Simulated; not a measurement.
The same path of H2Se + H4OSi (9 atoms, charge 0, multiplicity 1) was run 3 times with different band settings. Lost on the way: Si1–H2, H6–Se7. Made: Si1–Se7, H2–H6.

All numbers below come from UKS PBE-D4/def2-SVP.

Relaxed end points:

```xyz
9
Properties=species:S:1:pos:R:3
Si -1.106 -0.894 0.354
H -0.145 -1.590 -0.586
H -2.456 -1.535 0.223
H -0.586 -1.126 1.754
O -1.307 0.728 -0.012
H 2.217 0.178 0.061
Se 1.997 1.628 -0.172
H -0.459 1.227 0.006
H 1.845 1.385 -1.628
```

```xyz
9
Properties=species:S:1:pos:R:3
Si -0.628 0.178 0.251
H 1.554 -2.799 -0.099
H -0.993 -0.837 -0.785
H -0.385 -0.453 1.596
O -1.908 1.263 0.242
H 1.729 -2.059 -0.224
Se 1.408 1.158 -0.204
H -1.787 2.042 0.815
H 1.010 1.508 -1.592
```

Common settings: climbing image yes; spring 5.0 eV/Å²; optimiser quadratic models (default); start path through a guess of the saddle point; iteration limit 60; end points relaxed.

| run | movable images | force threshold |
| --- | --- | --- |
| 1 | 7 | 0.03 eV/Å |
| 2 | 1 | 0.03 eV/Å |
| 3 | 7 | 0.5 eV/Å |

What does each run give, and how far can it be trusted?

Run 1: converged after 18 iterations, highest image 1.477 eV above the first end. A vibrational analysis at the climbing image gives one clearly imaginary mode, 879i cm⁻¹: a first-order saddle point.
Run 2: converged after 15 iterations, highest image 1.477 eV above the first end. Neighbouring images differ by up to 1.8 eV, so the band resolves the path poorly. Another band between the same ends (7 images) ends at a top of the same energy, where a vibrational analysis finds 1 clearly imaginary mode. So few images can step over the top or miss a turn of the path.
Run 3: converged after 7 iterations, highest image 1.565 eV above the first end. The threshold of 0.5 eV/Å is loose, so the images may lie well off the minimum-energy path. The order of the stationary point at the top wasn't checked.
The orbitals stay closed-shell, which can raise the energy where a bond breaks towards radicals; this wasn't checked here.

Wall time of the runs: PBE-D4/def2-SVP relaxation (2 runs, 9 atoms), 33 to 46 s each; PBE-D4/def2-SVP vibrational analysis, 76 s; PBE-D4/def2-SVP path search (3 runs, 9 atoms), 44 s to 5.3 min each. They ran on 2 threads of Arm Neoverse V1. Launch command: `dft run input.yaml --threads 2 --pin off --max-ram 3072MiB --backend cpu --events-out ev --progress --plain --runs-dir out`. This isn't a like-for-like benchmark. The hosts were shared with other jobs. The program was a development build.
